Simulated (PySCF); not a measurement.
**Static response to an electric field**

Compound: C₄H₁₀SSi.
Structure used (GFN2-xTB), in Å, numbered top down from 1:
```
atom  x, y, z in Å
C1     2.1925    0.4567    0.3540
C2     1.4091   -0.8343    0.4870
S3     0.3638   -1.1533   -0.9762
C4    -1.0933   -0.1370   -0.6753
C5    -2.1422   -0.6195    0.3330
Si6   -1.4695    1.0978    0.7129
H7     2.7721    0.6419    1.2566
H8     1.5199    1.2977    0.1929
H9     2.8718    0.3942   -0.4928
H10    2.0787   -1.6923    0.5446
H11    0.7597   -0.8312    1.3621
H12   -1.4926    0.1058   -1.6539
H13   -1.8244   -1.4439    0.9590
H14   -3.1394   -0.7867   -0.0516
H15   -0.5836    1.2449    1.8533
H16   -2.2303    2.2682    0.3179
```

Level: B3LYP/def2-SVPD (PySCF), static field, nuclei fixed, core orbitals frozen in the response. The polarisability tensor in these axes (au):

```
x   107.44  -5.70  -0.89
y    -5.70  99.04  11.24
z    -0.89  11.24  88.38
```

**Question.** Give the principal values, the mean and the anisotropy Δα = √{½[(α1 − α2)² + (α2 − α3)² + (α1 − α3)²]}.

**Answer.** Principal values 81.06, 101.58 and 112.22 au; mean 98.29 au = 14.56 Å³ = 16.21 × 10⁻⁴⁰ C²·m²/J; Δα = 27.44 au (28 % of the mean).

**Question.** What is the dipole moment, and where does it point?

**Answer.** (-0.31, 1.14, 1.47) D, 1.88 D in size, pointing from the negative to the positive side. Measured along this direction, the outermost atoms are S3 at the negative end and H15 at the positive end.

**Question.** What would n − 1 = 2πNα be for an ideal gas of these molecules at 500 K and 1 atm, electronic part alone?

**Answer.** N = p/kT = 1.4678 × 10¹⁹ cm⁻³, so n − 1 = 2π × N × 14.56 × 10⁻²⁴ cm³ = 1343 × 10⁻⁶ at long wavelengths.

**Question.** Traceless (Buckingham) quadrupole moment about the centre of nuclear charge: eigenvalues?

**Answer.** -4.36, -2.33, 6.69 D·Å. The values depend on the origin, since the dipole doesn't vanish. The electronic extent ⟨r²⟩ about the same centre is 1009 bohr², a root-mean-square distance of 2.10 Å for the 64 electrons.

**Question.** Find the Langevin capture rate constant for O2+ (31.990 u) meeting this molecule (118.027 u), k = 2.342 × 10⁻⁹ cm³/s × √(α in Å³ / reduced mass in u).

**Answer.** The reduced mass is 25.17 u, so k = 1.78 × 10⁻⁹ cm³/s. The formula leaves out the permanent dipole, which adds to the capture rate.

Geometry: GFN2-xTB, one conformer, isolated molecule.

Run time: the TDDFT B3LYP/def2-SVPD run behind this (16 atoms in its input) took 63 s (wall time) on one thread of Arm Neoverse N1, with a peak memory of 0.84 GiB. The host was shared with other jobs, which can slow a run.
